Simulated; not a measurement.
The actinium ion Ac3+, 86 electrons, occupied as [Hg] 6p5 7f1 (not the ground configuration). All-electron calculation, scalar-relativistic Kohn-Sham, SCAN, spin-polarised, spherical densities, finite nucleus; open shells are filled with parallel spins first (spin-orbit coupling, left out, can overturn this in heavy ions); meta-GGA in the generalised Kohn-Sham scheme; Fermi nuclear charge, rms radius 5.6697 fm. Program: a radial shooting solver on a logarithmic mesh with Libxc functionals.

Normalised radial functions P(r) = r R(r), r in bohr:

r,7f up
0.002613,0.0000
0.003686,0.0000
0.005199,0.0000
0.007276,0.0000
0.01026,0.0000
0.01448,0.0001
0.02026,0.0003
0.02858,0.0008
0.04031,0.0026
0.0564,0.0070
0.07956,0.0177
0.1122,0.0383
0.1583,0.0681
0.2215,0.0921
0.3125,0.0821
0.4408,0.0155
0.6168,-0.0866
0.8701,-0.1679
1.227,-0.1627
1.717,-0.0494
2.422,0.1373
3.417,0.2886
4.82,0.1643
6.745,-0.2276
9.514,-0.4154
13.42,-0.1661
18.78,-0.0153
26.49,-0.0002

7f up: eigenvalue -7.234 eV, 3 radial nodes at r = 0.466, 1.90, 5.62 bohr, <r> = 8.57 bohr, 90 % of the charge inside 12.0 bohr.

The run behind this took 0.41 s (wall time) on one thread (processor not recorded).
